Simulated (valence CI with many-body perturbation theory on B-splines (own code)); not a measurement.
**The 51-electron sequence from Te+ to Og67+**

Computed by relativistic CI+MBPT: five valence electrons over a frozen Dirac-Fock core [Kr] 4d10, a basis of 9 s, 9 p, 8 d, 6 f, 3 g, 1 h functions for each j, with the one-electron correlation potential Σ1, the two-electron term Σ2, the three-electron term Σ3, Breit, model QED; selected CI, second order for the rest, scaled by the run's own slope (own B-spline code, finite nucleus). Basis and details of the method differ along the sequence, and some ions are missing.

Excitation energies in eV above the lowest level of each ion. Labels name the leading LS component, so a column can jump where levels mix; a blank means that no level of the computed list carries the label, and where several do, the lowest of them is shown. The ionisation energies from NIST are mostly theoretical or semi-empirical. By estimate, terms of the open shell hold to 2 to 4 % up to charges of about 25 and to about 1 % beyond; near the neutral end and where shells cross, configurations can be misplaced by 0.1 to 0.6 eV.

```tsv
Ion	Lowest level	IE (eV)	IE, NIST (eV)	4f5 6H°_5/2	4f5 4G°_5/2	4f5 6H°_9/2	4f5 4F°_3/2
Te+	5s2.5p3 4S°_3/2	18.197	18.6 ± 0.4				
Ba5+	5s2.5p3 4S°_3/2	72.286	71 ± 2				
Nd9+	4f.5s2.5p2 4G°_5/2	149.41	152 ± 8				
Gd13+	4f3.5s2 4I°_9/2	262.63	268 ± 14				
Er17+	4f5 6H°_5/2	400.69	415 ± 21	0	4.009	0.9500	4.450
Hf21+	4f5 6H°_5/2	582.1	610 ± 30	0	5.038	1.752	5.762
Os25+	4f5 6H°_5/2	792.3	820 ± 40	0		3.028	7.631
Hg29+	4f5 6H°_5/2	1030.9	1050 ± 50	0		4.918	10.33
At34+	4f5 4G°_5/2	1368.6	1380 ± 70	6.535	0	8.232	15.21
Ac38+	4f5 4G°_5/2	1670.3	1680 ± 80	8.996	0	11.61	20.48
Bk46+	4f5 4G°_5/2	2357.2	2320 ± 120	16.17	0	20.30	17.05
Md50+	4f5 4G°_5/2	2742.3	2680 ± 140	21.03	0	25.74	21.97
Db54+	4f5 4G°_5/2	3155.3		26.85	0	54.47	27.85
Mt58+	4f5 4G°_5/2	3596.1		33.72	0	68.03	34.78
Fl63+	4f5 4G°_5/2	4186.3		43.96	0	88.31	45.08
Og67+	4f5 4G°_5/2	4689.8		53.60	0	107.4	54.77
```

NIST lists another ground level for Nd9+, Gd13+.

Task: Does the computed ground configuration or its J change in this range?

Result: Yes, from 5s2.5p3 4S°_3/2 in Ba5+ to 4f.5s2.5p2 4G°_5/2 in Nd9+; from 4f.5s2.5p2 4G°_5/2 in Nd9+ to 4f3.5s2 4I°_9/2 in Gd13+; from 4f3.5s2 4I°_9/2 in Gd13+ to 4f5 6H°_5/2 in Er17+.

Shares of the ionisation energy in eV, for some of the ions:

```
  Ion     Σ1      Σ2        Σ3    Breit      QED
  Te+  0.600  -0.326  -0.00845  0.00324  0.00239
 Nd9+   1.63  -0.823   -0.0329   -0.329  -0.0118
Er17+   2.86    8.54    0.0238   0.0226   0.0250
Os25+   3.30    11.1    0.0371   -0.126   0.0549
At34+   3.58    12.9    0.0587   -0.481    0.106
Bk46+   3.79    14.4    0.0765    -1.26    0.204
Db54+   3.88    15.0    0.0831    -2.03    0.292
Fl63+   3.96    15.6    0.0858    -3.18    0.412
```

Timing: 16 timed runs behind this took 6.8 to 43 min of wall time each (median 10 min), on one thread of various AMD EPYC, Arm Neoverse and Intel Xeon processors. The hosts were shared with other jobs.
